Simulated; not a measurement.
Lv, 116 electrons, occupied as [Rn] 5f14 6d10 7s2 7p4 (a chosen configuration; the ground configuration is not known). All-electron calculation, scalar-relativistic Kohn-Sham, exchange-only PBE, spin-polarised, spherical densities, point nucleus; open shells are filled with parallel spins first (spin-orbit coupling, left out, can overturn this in heavy ions). Program: a radial shooting solver on a logarithmic mesh with Libxc functionals.

X-ray form factor f0, the Fourier transform of the density (f0(0) = 116):

sin(theta)/lambda (1/angstrom),f0 (electrons)
0.05,114.267
0.1,109.967
0.15,104.620
0.2,99.111
0.25,93.761
0.3,88.680
0.4,79.489
0.5,71.646
0.6,65.011
0.8,54.495
1,46.600
1.25,39.336
1.5,34.039
2,26.290

Time and hardware: the run behind this took 0.44 s on one thread (processor not recorded).
